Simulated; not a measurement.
Molecular dynamics of C$_{2}$H$_{9}$NSi

Input:

```yaml
crystal:
  periodic: [false, false, false]
  atoms:
    - { symbol: Si, position_ang: [-0.000627, 0.012521, 0.064136] }
    - { symbol: "N", position_ang: [0.189352, -0.500375, 1.767426] }
    - { symbol: C, position_ang: [-1.11756, -0.494671, 2.506953] }
    - { symbol: H, position_ang: [-1.8392, -1.138189, 1.97569] }
    - { symbol: H, position_ang: [-0.963951, -0.90641, 3.520429] }
    - { symbol: H, position_ang: [-1.571474, 0.514363, 2.621465] }
    - { symbol: C, position_ang: [1.162958, 0.366638, 2.513013] }
    - { symbol: H, position_ang: [1.315357, -0.047012, 3.525948] }
    - { symbol: H, position_ang: [2.132263, 0.362051, 1.986283] }
    - { symbol: H, position_ang: [0.83566, 1.423376, 2.629563] }
    - { symbol: H, position_ang: [1.301336, -0.052017, -0.560408] }
    - { symbol: H, position_ang: [-0.519569, 1.364306, -0.071703] }
    - { symbol: H, position_ang: [-0.923144, -0.904581, -0.565796] }
basis:
  gaussian: { orbitals: STO-3G }
hamiltonian:
  xc: r2scan
md:
  timestep: 0.25
  n_steps: 500
  ensemble: nvt_langevin
  temperature: 2000.0
  initial_velocities: maxwell_boltzmann
  seed: 367506
  friction: 0.001
```

Run as:

```bash
$ dft run input.yaml --threads 1 --pin off --max-ram 2048MiB --backend cpu --events-out ev --progress --plain --runs-dir out
```

It starts from a relaxed structure.

Output, in part (step lines, the closing report, with atoms numbered from 0):

```
md step     0: t =     0.00 fs  T =  1846.2 K  F+E_penalty+E_count = -11449.31974903 eV  E_kin = 3.102240 eV  (20 SCF iters)
md step     1: t =     0.25 fs  T =  1830.8 K  F+E_penalty+E_count = -11449.30520634 eV  E_kin = 3.076494 eV  (23 SCF iters)
md step     2: t =     0.50 fs  T =  1816.9 K  F+E_penalty+E_count = -11449.26312855 eV  E_kin = 3.053071 eV  (23 SCF iters)
md step     3: t =     0.75 fs  T =  1791.5 K  F+E_penalty+E_count = -11449.19542303 eV  E_kin = 3.010346 eV  (24 SCF iters)
md step     4: t =     1.00 fs  T =  1758.2 K  F+E_penalty+E_count = -11449.10529690 eV  E_kin = 2.954373 eV  (24 SCF iters)
md step     5: t =     1.25 fs  T =  1690.5 K  F+E_penalty+E_count = -11448.99767556 eV  E_kin = 2.840717 eV  (24 SCF iters)
md step     6: t =     1.50 fs  T =  1614.1 K  F+E_penalty+E_count = -11448.87843567 eV  E_kin = 2.712228 eV  (24 SCF iters)
md step     7: t =     1.75 fs  T =  1570.4 K  F+E_penalty+E_count = -11448.75341539 eV  E_kin = 2.638889 eV  (24 SCF iters)
[... lines left out ...]
md step   497: t =   124.25 fs  T =  1192.3 K  F+E_penalty+E_count = -11447.91624265 eV  E_kin = 2.003501 eV  (24 SCF iters)
md step   498: t =   124.50 fs  T =  1171.6 K  F+E_penalty+E_count = -11447.88239628 eV  E_kin = 1.968716 eV  (24 SCF iters)
md step   499: t =   124.75 fs  T =  1132.2 K  F+E_penalty+E_count = -11447.80928060 eV  E_kin = 1.902559 eV  (25 SCF iters)
md step   500: t =   125.00 fs  T =  1069.6 K  F+E_penalty+E_count = -11447.70368925 eV  E_kin = 1.797344 eV  (23 SCF iters)
Total energy: -11447.70369613 eV, -420.6953513005 hartree
Atom 0 at    -0.371803    -0.090644     0.018576 Å, force     0.275355     1.172219    -2.201507 eV/Å
Atom 1 at     0.097922     0.433536     1.611921 Å, force    -2.387646    -1.632827     2.377290 eV/Å
Atom 2 at    -0.757544    -0.545105     2.532741 Å, force    -0.076148    -1.091020    -1.922253 eV/Å
Atom 3 at    -1.139013    -0.041022     3.409285 Å, force     0.423835     0.205816     1.260898 eV/Å
Atom 4 at    -1.686524    -0.966171     2.038937 Å, force     0.615471     1.600792    -0.064382 eV/Å
Atom 5 at    -0.296284    -1.571808     2.706369 Å, force     0.656856     1.522098     0.760895 eV/Å
Atom 6 at     1.475217     0.618828     2.175279 Å, force    -1.380810     1.446452     1.499794 eV/Å
Atom 7 at     1.575969    -0.048056     3.030383 Å, force     0.235498    -0.666371     0.405460 eV/Å
Atom 8 at     2.216634     0.321595     1.444207 Å, force     1.021385     0.545119    -0.542659 eV/Å
Atom 9 at     1.609580     1.677617     2.685950 Å, force     0.045849    -1.796451    -1.828377 eV/Å
Atom 10 at     0.854835    -0.475194    -0.736847 Å, force    -0.857850     0.711545    -0.021431 eV/Å
Atom 11 at    -1.382102     0.909044    -0.632767 Å, force     1.816925    -1.227315     0.675876 eV/Å
Atom 12 at    -1.116990    -1.279165     0.199864 Å, force    -0.388720    -0.790059    -0.399605 eV/Å
Dipole moment:     0.075935    -0.165937    -0.020305 e Å
```

The steps, from the saved trajectory:

```tsv
time (fs)	T (K)	potential energy less start (eV)
0	1846	0.000
4	1048	1.432
8	814	1.897
12	1167	1.248
16	999	1.514
20	1091	1.389
24	670	2.127
28	844	1.831
32	931	1.731
36	718	2.161
40	1241	1.201
44	1272	1.135
48	994	1.420
52	1015	1.469
56	1000	1.622
60	1455	0.775
64	1129	1.376
68	826	1.966
72	888	1.860
76	749	1.986
80	1202	1.186
84	1109	1.330
88	816	1.874
92	1050	1.529
96	841	1.778
100	1135	1.288
104	1290	1.105
108	906	1.753
112	788	1.979
116	674	2.267
120	1151	1.507
124	1190	1.412
```

The run went to its last step. The mean temperature of the second half is 52 % below the set value. A run of 0.12 ps of so small a system gives no equilibrium averages. Limits of this set-up: minimal basis.

The same pairs are bonded in the first frame and the last. Pairs count as bonded within 1.25 times the sum of covalent radii (0.12 Å more for H–H).

Last frame:

```xyz
13
Properties=species:S:1:pos:R:3
Si -0.372 -0.091 0.019
N 0.098 0.433 1.612
C -0.757 -0.545 2.533
H -1.139 -0.041 3.409
H -1.687 -0.966 2.039
H -0.296 -1.572 2.706
C 1.475 0.619 2.175
H 1.576 -0.048 3.030
H 2.217 0.322 1.444
H 1.610 1.678 2.686
H 0.855 -0.475 -0.737
H -1.382 0.909 -0.633
H -1.117 -1.279 0.200
```

Run time: 27 min on 1 thread of Arm Neoverse V2 (shared host), peak memory 0.11 GiB.
